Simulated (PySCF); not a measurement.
One elementary step

Start structure (CH5BFN, singlet), relaxed at PBE0-D4/def2-TZVP:

B1  (-0.527, -0.140, -0.023)
C2  (0.399, 1.123, 0.024)
N3  (-0.067, -1.459, -0.007)
H4  (0.907, -1.696, 0.038)
F5  (-1.861, 0.039, -0.085)
H6  (1.463, 0.886, 0.076)
H7  (0.232, 1.746, -0.860)
H8  (0.146, 1.744, 0.888)
H9  (-0.689, -2.248, -0.039)
(Å)

The step: CH₅BFN ([CH3][B]([NH2])[F]) → BNHF ([NH][B][F]) + CH₄; bonds formed: C2–H4; bonds broken: B1–C2, N3–H4. Program: PySCF 2.14 with density fitting (its default auxiliary sets; JK sets also for MP2 and CCSD(T)). Basis: def2-TZVPP and def2-QZVPP. Cores are frozen in the correlated methods. Extrapolation: Hartree–Fock as exp(−7.88 √X), correlation as X^−2.97. Energies below are by CCSD(T) at an estimated basis limit (MP2 extrapolated from triple and quadruple zeta, plus CCSD(T) − MP2 in triple zeta).

(1) What are the electronic barrier and the energy of the step, from the start structure to the end structure? (Judge from chemistry; the value comes from the calculation.)

The T1 diagnostic stays at or below 0.014.

Answers

(1) Computed: Barrier 3.694 eV; step energy 2.024 eV (uphill); reverse barrier, their difference, 1.670 eV. Barrier and step energy count from the start structure, the reverse barrier from the end structure.

The saddle point: One imaginary mode of 1161i cm⁻¹.
```
 pair  start (Å)  saddle (Å)  end (Å)
C2–H4       2.86        1.28     1.09
B1–C2       1.57        1.83     3.51
N3–H4       1.00        1.46     3.17
```

Zero-point energy (harmonic, PBE0-D4): ZPE is 1.930 eV at the start and 1.726 eV at the saddle, so the barrier goes from 3.694 to 3.490 eV.

First-order rate constant out of the start structure at 498 K by transition-state theory, with harmonic vibrational free energies alone and no tunnelling: ΔA‡ = 3.491 eV, so k = (kB T/h) exp(−ΔA‡/kB T) ≈ 10^-22 s⁻¹ (an order of magnitude at best: rotation, the number of equivalent paths and anharmonicity are left out).

Labels in which every atom is bracketed show which atoms are joined, not bond orders.

For scale, one of the runs: CCSD(T)/def2-TZVPP, 194 basis functions, launched by `OMP_NUM_THREADS=4 python run.py`. Hardware: 4 CPU threads of an Intel Xeon, shared host. Wall time 2.8 min; peak host memory 2.5 GiB.
